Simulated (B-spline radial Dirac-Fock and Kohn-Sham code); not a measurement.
## X-ray form factors of lawrencium in several charge states

Model: configuration-average Dirac-Fock orbitals. Program: a B-spline atomic structure program.

Configurations: Lr⁴⁹⁺ [Kr] 4d10 4f8; Lr⁵¹⁺ [Kr] 4d10 4f6; Lr⁵⁴⁺ [Kr] 4d10 4f3; Lr⁵⁶⁺ [Kr] 4d10 4f1; Lr⁵⁸⁺ [Kr] 4d9; Lr⁵⁹⁺ [Kr] 4d8. The first column is f₀ of Lr⁴⁹⁺, the others are differences from it.

```csv
s (Å⁻¹),Lr⁴⁹⁺,Δ Lr⁵¹⁺,Δ Lr⁵⁴⁺,Δ Lr⁵⁶⁺,Δ Lr⁵⁸⁺,Δ Lr⁵⁹⁺
0,54.000,-2.000,-5.000,-7.000,-9.000,-10.000
0.1,53.812,-1.985,-4.964,-6.951,-8.938,-9.931
0.2,53.254,-1.940,-4.857,-6.806,-8.753,-9.725
0.3,52.343,-1.868,-4.684,-6.569,-8.452,-9.391
0.4,51.105,-1.772,-4.452,-6.252,-8.048,-8.942
0.5,49.576,-1.654,-4.168,-5.864,-7.554,-8.392
0.7,45.823,-1.374,-3.491,-4.936,-6.369,-7.074
0.9,41.471,-1.068,-2.743,-3.906,-5.049,-5.604
1.1,36.915,-0.770,-2.010,-2.890,-3.742,-4.147
1.4,30.430,-0.396,-1.072,-1.578,-2.048,-2.256
```

Values without a named source are computed, but for edge energies of neutral atoms, which are taken from tables.
